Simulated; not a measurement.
Reactions of `[SiH3]P`.

Computed with an electronic-structure code on PBE0-D4/def2-TZVP structures; ΔE is electronic, products minus reactants. CCSD(T)/CBS adds triple-zeta CCSD(T) − MP2 to the extrapolated MP2 energy (def2 sets, frozen cores). Small cases extrapolate CCSD(T) itself. DFT in def2-TZVPP. For As, Ge, Se outer-core shells are correlated without core-valence functions, which leaves a few kJ/mol of doubt a bond. Scalar relativity is left out up to krypton. Each species was taken in one conformer, which may not be the lowest.

```
                                                  reaction  ωB97X-V (kJ/mol)  PBE0-D4 (kJ/mol)  CCSD(T)/CBS(def2) (kJ/mol)
`[SiH3]P` + `[OH][GeH2][SH]` → `[SiH3][O][GeH2][SH]` + PH₃               -80               -66                         -81
            `[SiH3]P` + `C[AsH]C` → `C[As](C)[SiH3]` + PH₃                -6                -7                          -8
                 `[SiH3]P` + `SC=[Se]` → `PSC=[Se]` + SiH₄                15                16                          12
                         `[SiH3]P` + `OCS` → `OCSP` + SiH₄                 2                 2                           1
                                `[SiH3]P` → PH₃ + `[SiH2]`               265               272                         258
```

Largest T1 diagnostic: 0.017, for `SC=[Se]`.

Extrapolated directly: `[SiH3]P` → PH₃ + `[SiH2]`.

Wall times of runs on species here (3 to 13 atoms): PBE0-D4/def2-TZVPP single point (12 runs), 0.25 to 7 s each; PBE0-D4/def2-TZVP vibrational analysis (11 runs), 0.9 s to 4.5 min each. They ran on 2 to 4 threads of various Arm Neoverse and Intel Xeon processors (where recorded). Some hosts were shared, and the program was a development build.
